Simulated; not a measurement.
Values are calculated unless marked as measured or tabulated.
The francium ion Fr78+, configuration [He] 2s2 2p3 3p2 (not the ground configuration).

Code: a radial shooting solver on a logarithmic mesh with Libxc functionals. Model: Dirac Kohn-Sham, PBE, spin-unpolarised, spherical densities, point nucleus; open shells are shared between the two j in proportion to 2j + 1.

Energy parts (eV):
part                      energy
total                 -383975.78
kinetic                486587.95
electron-nucleus      -885673.70
Hartree                 18846.46
exchange-correlation    -3736.49

Orbitals (lengths in bohr, moments of r in powers of bohr; r(90%) holds 90 % of the orbital's charge):
orbital      occ.  eigenvalue (eV)  <1/r>  r(90%)
1s1/2           2        -110229.5  111.8  0.0272
2s1/2           2        -26546.53  28.70  0.0942
2p1/2           1        -26090.19  28.53  0.0815
2p3/2           2        -22985.52  21.99  0.0932
3s1/2           0        -11030.07  11.61   0.211
3p1/2    0.666667        -10870.29  11.53   0.200
3p3/2     1.33333        -9992.596  9.669   0.218
3d3/2           0        -9821.379  9.577   0.189
3d5/2           0        -9610.522  9.167   0.194
4p1/2           0        -5889.192  6.109   0.368
4p3/2           0        -5530.613  5.353   0.392
4f5/2           0        -5325.853  5.092   0.322
4f7/2           0        -5286.748  5.017   0.325

The highest occupied level is 3p3/2 at -9992.6 eV. The configuration is held as typed, so some empty levels lie below it. Summed over all electrons, <r^2> = 0.06753 bohr^2, which gives a Langevin (diamagnetic) susceptibility term of -0.0535 x 10^-6 cm^3/mol. The density falls to 0.001 e/bohr^3 at r = 0.44 bohr.

Run time: the run behind this took 0.06 s on one thread of Intel Xeon Platinum 8559C. The host was shared with other jobs.
